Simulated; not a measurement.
All-electron atom: Cf48+ in [Kr] 4d10 4f4.

All-electron calculation, non-relativistic Kohn-Sham, LDA (Slater exchange, Perdew-Wang correlation), spin-unpolarised, spherical densities, point nucleus; relativity is left out, which matters for an element this heavy. Program: a radial shooting solver on a logarithmic mesh with Libxc functionals.

Energy parts (eV):
part                       energy
total                  -770649.71
kinetic                 770516.44
electron-nucleus      -1712441.38
Hartree                 181624.52
exchange-correlation    -10349.29

Orbitals (lengths in bohr, moments of r in powers of bohr):
\begin{tabular}{lrrr}
orbital & occ. & eigenvalue (eV) & <r> \\ \hline
1s & 2 & -116651.8 & 0.01543 \\
2s & 2 & -22279.72 & 0.06441 \\
2p & 6 & -21673.76 & 0.05426 \\
3s & 2 & -7288.391 & 0.1583 \\
3p & 6 & -6993.300 & 0.1498 \\
3d & 10 & -6443.455 & 0.1294 \\
4s & 2 & -3236.986 & 0.3173 \\
4p & 6 & -3098.203 & 0.3132 \\
4d & 10 & -2844.166 & 0.3015 \\
4f & 4 & -2512.221 & 0.2741 \\
\end{tabular}

The highest occupied level is 4f at -2512.2 eV. The density falls to 0.001 e/bohr^3 at r = 0.88 bohr. Virial ratio -V/T = 2.00017. The electron density at the nucleus is 6.796e+05 e/bohr^3. For comparison, the ionisation energy in NIST's Atomic Spectra Database is 2490 eV (theoretical). In exact Kohn-Sham theory the highest level is minus the ionisation energy, but local and semilocal functionals leave it too shallow, through self-interaction and a potential that decays too fast; potentials with the right tail come closer. Summed over all electrons, <r^2> = 2.707 bohr^2, which gives a Langevin (diamagnetic) susceptibility term of -2.14 x 10^-6 cm^3/mol.

Beside tabulated values, note that spin-unpolarised runs miss the spin-polarisation part of the exchange energy of open shells.

The run behind this took 0.09 s of wall time on one thread (processor not recorded).
